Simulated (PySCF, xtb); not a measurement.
C4H3NO, SMILES N#CC1=CCO1.

GFN2-xTB (xtb) at its own geometry gives an orbital gap of 3.56 eV and a dipole moment of 4.49 D.

The structure is a stationary point at B3LYP-D3(BJ)/def2-SVP. This is a generated structure with no PubChem entry under its InChIKey; it may be hypothetical.

Q: What does PBE/def2-TZVP run with PySCF give? (Estimate from the structure and the level; the computed values follow.)

A: gap 3.75 eV (levels -6.28 and -2.53 eV), dipole 4.53 D.
